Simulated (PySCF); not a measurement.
Two structures of CH₈FNSi, closed shell, reached by relaxing down either side of one saddle point (PBE0-D4/def2-TZVP). Energies are electronic, without zero-point energy. PySCF 2.14 with density fitting (its default auxiliary sets; JK sets also for MP2 and CCSD(T)); basis: def2-TZVPP and def2-QZVPP; cores frozen in the correlated methods. Extrapolation: Hartree–Fock as exp(−7.88 √X), correlation as X^−2.97. First:

Si1  (-1.642, 0.253, 0.063)
F2  (-1.924, -1.194, 0.728)
H3  (-1.223, 0.252, -1.363)
H4  (-0.929, 1.241, 0.915)
H5  (-3.048, 0.771, 0.020)
H6  (0.730, -0.935, 1.161)
N7  (0.562, -0.698, 0.191)
C8  (1.583, 0.200, -0.324)
H9  (0.538, -1.569, -0.326)
H10  (1.559, 1.130, 0.246)
H11  (1.351, 0.445, -1.362)
H12  (2.598, -0.208, -0.282)
(Å)

Second:

| atom | x (Å) | y (Å) | z (Å) |
| --- | --- | --- | --- |
| Si1 | -1.1653 | 0.7704 | -0.6003 |
| F2 | -0.6134 | -1.4352 | 2.1458 |
| H3 | -0.7937 | 1.5396 | -1.8219 |
| H4 | -1.2373 | 1.7059 | 0.5468 |
| H5 | -2.4548 | 0.0755 | -0.8242 |
| H6 | -0.4221 | -1.0856 | 1.2717 |
| N7 | 0.0191 | -0.4548 | -0.1978 |
| C8 | 1.4010 | -0.0288 | 0.0273 |
| H9 | -0.0181 | -1.2653 | -0.8041 |
| H10 | 1.4104 | 0.7792 | 0.7619 |
| H11 | 1.8941 | 0.3299 | -0.8828 |
| H12 | 1.9853 | -0.8520 | 0.4420 |

Which bonds change from the first to the second?

CH₅N ([CH3][NH2]) + SiH₃F ([F][SiH3]) → CH₇NSi ([CH3][NH][SiH3]) + HF; bonds formed: Si1–N7, F2–H6; bonds broken: Si1–F2, H6–N7.

Give the saddle point's structure and its height above each. (Judge from chemistry; the value comes from the calculation.)

The calculation gives: 1.247 eV above the first and 0.664 eV above the second (CCSD(T) at an estimated basis limit (MP2 extrapolated from triple and quadruple zeta, plus CCSD(T) − MP2 in triple zeta)).
| atom | x (Å) | y (Å) | z (Å) |
| --- | --- | --- | --- |
| Si1 | -1.2893 | 0.4580 | -0.0762 |
| F2 | -1.0945 | -0.8032 | 1.7094 |
| H3 | -1.1305 | 1.1780 | -1.3915 |
| H4 | -1.1597 | 1.5339 | 0.9245 |
| H5 | -2.5454 | -0.2997 | -0.2319 |
| H6 | -0.1593 | -0.9858 | 0.8985 |
| N7 | 0.2157 | -0.6090 | -0.1490 |
| C8 | 1.5068 | 0.0769 | -0.2023 |
| H9 | 0.1435 | -1.3196 | -0.8686 |
| H10 | 1.5887 | 0.7388 | 0.6601 |
| H11 | 1.5999 | 0.6759 | -1.1108 |
| H12 | 2.3241 | -0.6440 | -0.1621 |

The T1 diagnostic stays at or below 0.012.

The step is the kind of exchange with an N–H group that builds nitride films in atomic layer and chemical vapour deposition.

Labels in which every atom is bracketed show which atoms are joined, not bond orders.

For scale, one of the runs: CCSD(T)/def2-TZVPP, 247 basis functions, launched by `OMP_NUM_THREADS=4 python run.py`. Time: 21 min of wall clock on 4 CPU threads of an Arm Neoverse V1; the host was shared. Peak host memory: 5.4 GiB.
